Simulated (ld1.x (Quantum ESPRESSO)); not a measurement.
## Building the PAW potential for Cl (LDA (PZ), scalar-relativistic).

Input for ld1.x (Quantum ESPRESSO) 7.5:

```
&input
   title='Cl', zed=17., rel=1, dft='PZ', iswitch=3,
   config='[Ne] 3s2 3p3 3d-2',
   nld=3, rlderiv=1.65, eminld=-5.0, emaxld=5.0, deld=0.02
 /
 &inputp
   pseudotype=3, lpaw=.true., tm=.true., lloc=2,
   nlcc=.true., new_core_ps=.true., rcore=0.85,
   which_augfun='BESSEL', rmatch_augfun=0.80,
   file_pseudopw='Cl.UPF', file_wfcaegen='ae.wfc', file_wfcncgen='nc.wfc', file_beta='beta', file_chi='chi', file_wfcusgen='us.wfc'
 /
5
3S  1  0   2.00   0.00  1.20  1.50  0.0
3S  1  0   0.00  -1.70  1.20  1.50  0.0
3P  2  1   3.00   0.00  0.90  1.05  0.0
3P  2  1   0.00  -1.85  0.90  1.05  0.0
3D  3  2  -2.00   0.45  1.10  1.10  0.0
 &test
   configts(1)='3s2 3p3'
 /
```

Command:

```bash
ld1.x < Cl.in > Cl.out
```

Output (shortened: banner, matrices, multipoles, cross overlaps and the repeated all-electron block are left out):

```
[... start of the log left out ...]
     Eh   =     375.255091 Ry,     187.627546 Ha,    5105.605616 eV
     Exc  =     -51.837950 Ry,     -25.918975 Ha,    -705.291239 eV

     normalization and overlap integrals

     s(1S/1S) =  1.000000  <r> =   0.0912  <r2> =    0.0112  r(max) =   0.0596
     s(2S/2S) =  1.000000  <r> =   0.4455  <r2> =    0.2358  r(max) =   0.3649
     s(2P/2P) =  1.000000  <r> =   0.4070  <r2> =    0.2065  r(max) =   0.3025
     s(3S/3S) =  1.000000  <r> =   1.4423  <r2> =    2.3932  r(max) =   1.2421
     s(3P/3P) =  1.000000  <r> =   1.6006  <r2> =    2.9940  r(max) =   1.3388

     ------------------------ End of All-electron run ------------------------

     --------------------- Generating PAW atomic setup --------------------

      Generating local pot.: lloc=2, matching radius rcloc =   1.1000

      Computing core charge for nlcc:

       r > 0.85 : true rho core
      Core charge pseudized with two Bessel functions
      Integrated core pseudo-charge :   4.34
      Wfc-us  3S rcutus= 1.517  Estimated cut-off energy=    20.67 Ry
      Wfc-us  3S rcutus= 1.517  Estimated cut-off energy=    24.68 Ry
      Wfc-us  3P rcutus= 1.043  Estimated cut-off energy=    65.20 Ry
      Wfc-us  3P rcutus= 1.043  Estimated cut-off energy=    65.80 Ry

     Required augmentation: BESSEL   radius:    0.800000
     Suggested rho cutoff for augmentation:  84.73 Ry

 %%%%%%%%%%%%%%%%%%%%%%%%%%%%%%%%%%%%%%%%%%%%%%%%%%%%%%%%%%%%%%%%%%%%%%%%%%%%%%
     Error in routine new_paw_hamiltonian (1):
     negative rho
 %%%%%%%%%%%%%%%%%%%%%%%%%%%%%%%%%%%%%%%%%%%%%%%%%%%%%%%%%%%%%%%%%%%%%%%%%%%%%%

     stopping ...
```

The run stopped because the spherical valence density built from the smooth waves and the augmentation charge turned negative at some radius.

The run took about 0.12 s on one core of a shared server CPU.
